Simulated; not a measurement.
Reactions of `CC=NC`.

Calculated with an electronic-structure code (gas phase, PBE0-D4/def2-TZVP geometries, no zero-point term in ΔE). CBS: MP2 limit from def2 TZ/QZ plus the TZ coupled-cluster correction, frozen cores. This one scheme is used for every species, atoms too. Double bonds are as drawn, so ΔE can hold a change between cis and trans. No spin–orbit coupling; open shells (•) take unrestricted orbitals. Spin–orbit coupling would lower the free atoms: a little for C. def2 core potentials past Kr. Bonds to Br, Se, Te, Ti are less sure, by a few kJ/mol each and by 10 to 20 or more in all where they break to atoms, as the def2 sets lack core-valence functions. Scalar relativity is left out up to krypton. One conformer a species, not always the lowest. Close contacts that the SMILES don't draw, and that count in the energies: O···B 1.68 Å in `BCO`.

```
                                                                    reaction  MP2/CBS(def2) (kJ/mol)
                                       `C/C=N/C` + `BCO` → `BCO/C=N/C` + CH₄                     -23
`C/C=N/C` + `[OH][Ti]([SH])([Cl])[Cl]` → `C[S][Ti]([OH])([Cl])[Cl]` + `CC=N`                     -12
                                 `C/C=N/C` + `NC[TeH]` → `CNC[TeH]` + `C=NC`                      51
                                                `C/C=N/C` → 3 C• + 7 H• + N•                    4351
                                      `C/C=N/C` → `[CH2]` (triplet) + `CC=N`                     435
                                  `C/C=N/C` + `C[SeH]` → `C/N=C\[Se]C` + CH₄                     -23
                     `C/C=N/C` + `C[Si](N)(O)Br` → `CO[Si](C)(N)Br` + `CC=N`                      45
                                 `C/C=N/C` + `CC(N)=S` → `CNC(C)=S` + `C=NC`                      52
                                      `C/C=N/C` → `C=NC` + `[CH2]` (triplet)                     473
                                                         `C/C=N/C` → `C=CNC`                      24
```

(1) Give the CCSD(T)/CBS values in the same order. (Best estimate.)

Largest T1 diagnostic: 0.026, for `[OH][Ti]([SH])([Cl])[Cl]`, so its coupled-cluster energy is less sure.

## Answers

(1) The calculation gave: -24, -9, 48, 4306, 421, -15, 40, 49, 459, 25 kJ/mol.

Wall times of runs on species here (3 to 14 atoms): PBE0-D4/def2-TZVP relaxation (18 runs), 0.85 s to 1.9 min each on 2 to 4 threads, plus one NVIDIA H100 GPU for 3 of the runs; PBE0-D4/def2-TZVP vibrational analysis (12 runs), 1.7 s to 2.5 min each on 2 to 4 threads. They ran on various AMD EPYC, Arm Neoverse and Intel Xeon processors (where recorded). Some hosts and some GPUs were shared, so the times are rough. The program was a development build.
